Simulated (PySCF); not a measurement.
Isomers of C3H12BN, from PySCF 2.14.0, PBE0-D3(BJ)/def2-SVP geometry optimisation, gas phase. One conformer each, no zero-point energy, no frequencies.

Task: Which is lowest in electronic energy at this level?
A. B(NH3)Me3 (`CB(C)(C)<-N`): A = 3919, B = 3918, C = 3837 MHz, dipole 4.79 D
B. `[CH3:1][CH:2]([CH3:3])[BH2-:4][NH3+:5]` with C1–C2–B4–N5 59°: A = 7145, B = 3083, C = 2396 MHz, dipole 5.34 D
C. `[BH3-:1][NH2+:2][CH2:3][CH2:4][CH3:5]` with B1–N2–C3–C4 178°, N2–C3–C4–C5 63°: A = 11521, B = 2317, C = 2134 MHz, dipole 6.04 D

Result: A. That is `CB(C)(C)<-N` (B(NH3)Me3), 16.4 kcal/mol below the next.

| SMILES | mapped SMILES | E (Eh) | relative (kcal/mol) | relative (kJ/mol) | dipole (D) |
| --- | --- | --- | --- | --- | --- |
| CB(C)(C)<-N | – | -200.79715 | 0.0 | 0.0 | 4.79 |
| CC(C)[BH2-][NH3+] | [CH3:1][CH:2]([CH3:3])[BH2-:4][NH3+:5] | -200.77099 | 16.4 | 68.7 | 5.34 |
| [BH3-][NH2+]CCC | [BH3-:1][NH2+:2][CH2:3][CH2:4][CH3:5] | -200.75946 | 23.7 | 99.0 | 6.04 |

Cost: 3 timed runs behind this (PBE0-D3(BJ)/def2-SVP geometry optimisation; inputs of 17 atoms) took 36 to 94 s of wall time each, on one thread of Intel Xeon at 2.5 GHz (where recorded). Some hosts were shared, so the times are rough.
